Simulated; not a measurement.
Reaction (formal exchange of groups at a C–C bond): `C[C](=O)[GaH2]` + `c1cnoc1` → `Cc1ccon1` + `O=[CH][GaH2]`

Computed with an electronic-structure code on PBE0-D4/def2-TZVP structures; ΔE is electronic, products minus reactants. CBS: MP2 limit from def2 TZ/QZ plus the TZ coupled-cluster correction, frozen cores. Functionals use def2-TZVPP. For Ga outer-core shells are correlated without core-valence functions, which leaves a few kJ/mol of doubt a bond. Scalar relativity is left out up to krypton.

CCSD(T)/CBS gives +22.0 kJ/mol.

Q: Another level gave +20.0 kJ/mol. Which?
A. HF/def2-TZVPP
B. LDA (SPW92)/def2-TZVPP
C. PBE/def2-TZVPP
D. CCSD(T)/def2-TZVPP

A: D. CCSD(T)/def2-TZVPP 20.0, PBE 25.3, LDA (SPW92) 30.0, HF/def2-TZVPP 12.6 kJ/mol.

Largest T1 diagnostic among the species: 0.017.

In def2-TZVPP, CCSD(T) changes the Hartree–Fock value by +7.4 kJ/mol (the triples alone add +2.1 kJ/mol) and MP2 changes it by +8.5 kJ/mol. From r2SCAN to r2SCAN0 (25 % exact exchange), in def2-TZVPP and without D4, ΔE moves by −3.2 kJ/mol.

CCSD(T)/CBS has its own doubt, a few kJ/mol and more with outer-core shells, so smaller differences from it don't rank the levels.

Wall times of runs on species here (6 to 11 atoms): PBE0-D4/def2-TZVPP single point (4 runs), 1.2 to 3.8 s each; PBE0-D4/def2-TZVP vibrational analysis (4 runs), 50 s to 2.7 min each. They ran on 2 to 4 threads of Arm Neoverse V1 or Arm Neoverse V2. The hosts were shared, so the times are rough. The program was a development build.
